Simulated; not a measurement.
The hassium ion Hs2+, configuration [Rn] 5f14 6d5 7s1.

Method: scalar-relativistic Kohn-Sham, BLYP, spin-unpolarised, spherical densities, finite nucleus; Fermi nuclear charge, rms radius 5.97 fm (estimated from 0.836 A^(1/3) + 0.57 fm); computed with a radial shooting solver on a logarithmic mesh with Libxc functionals.

Energy parts (hartree):
| part | energy |
|---|---|
| total | -42525.6381 |
| kinetic | 54617.5151 |
| electron-nucleus | -111765.1977 |
| Hartree | 15259.2771 |
| exchange-correlation | -637.2327 |

Orbitals (lengths in bohr, moments of r in powers of bohr; r(90%) holds 90 % of the orbital's charge):
orbital  occ.  eigenvalue (hartree)      <r^2>  r(90%)
1s          2             -6400.140  0.0001598  0.0199
2s          2             -1280.317   0.002334  0.0696
2p          6             -986.7290   0.002340  0.0717
3s          2             -339.9174    0.01511   0.169
3p          6             -261.1259    0.01764   0.185
3d         10             -209.4342    0.01498   0.175
4s          2             -95.34833    0.06771   0.350
4p          6             -69.80920    0.08397   0.392
4d         10             -50.12061    0.09055   0.413
4f         14             -31.27810    0.08287   0.408
5s          2             -24.15467     0.2655   0.685
5p          6             -15.75337     0.3519   0.793
5d         10              -8.72566     0.4595   0.919
6s          2              -4.55263      1.169    1.45
6p          6              -2.43316      1.857    1.84
5f         14              -2.28379     0.7532    1.22
7s          1              -0.87398      7.003    3.58
6d          5              -0.84169      4.128    2.85

The highest occupied level is 6d at -22.904 eV. The density falls to 0.001 e/bohr^3 at r = 4.01 bohr. The electron density at the nucleus is 2.822e+07 e/bohr^3 (large components only).

Timing: the calculation behind this needed 0.23 s of wall time on one thread (processor not recorded).
